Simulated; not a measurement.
The numbers below are computed, except where a source is named.
Sb IV, 48 electrons, occupied as [Ar] 3d10 4s2 4p5.5 4d10 5s2 6s0.5 (fractional occupations, a model configuration). Level of theory: scalar-relativistic Kohn-Sham, r2SCAN, spin-unpolarised, spherical densities, finite nucleus; meta-GGA in the generalised Kohn-Sham scheme; Fermi nuclear charge, rms radius 4.6802 fm (a radial shooting solver on a logarithmic mesh with Libxc functionals).

Normalised radial functions P(r) = r R(r), r in bohr:

```
   r/bohr * 4d (the largest magnitude, 1.09, reaches the edge; | marks zero)
 0.002421                             *
 0.002819                             *
 0.003281                             *
  0.00382                             *
 0.004412                             *
 0.005136                             *
 0.005979                             *
  0.00696                             *
 0.008103                             *
 0.009433                             *
  0.01089                             *
  0.01268                             *
  0.01476                             *
  0.01719                             *
  0.02001                             *
   0.0233                             *
  0.02712                             |*
  0.03132                             |*
  0.03646                             |*
  0.04245                             | *
  0.04941                             | *
  0.05753                             |  *
  0.06697                             |   *
  0.07734                             |    *
  0.09004                             |      *
   0.1048                             |        *
    0.122                             |          *
   0.1421                             |           *
   0.1654                             |             *
    0.191                             |             *
   0.2223                             |             *
   0.2589                             |           *
   0.3013                             |       *
   0.3508                             |  *
   0.4084                         *   |
   0.4717                   *         |
   0.5491            *                |
   0.6392      *                      |
   0.7442   *                         |
   0.8663  *                          |
    1.009    *                        |
    1.174       *                     |
    1.356           *                 |
    1.579                *            |
    1.838                    *        |
    2.139                        *    |
    2.491                          *  |
    2.899                            *|
    3.348                            *|
    3.898                             *
    4.538                             *
    5.283                             *
     6.15                             *
     7.16                             *
    8.269                             *
    9.626                             *
    11.21                             *
    13.05                             *
```

4d: eigenvalue -69.904 eV, 1 radial node at r = 0.376 bohr, <r> = 1.00 bohr, 90 % of the charge inside 1.53 bohr.

Time and hardware: the calculation behind this took 0.13 s of wall time on one thread (processor not recorded).
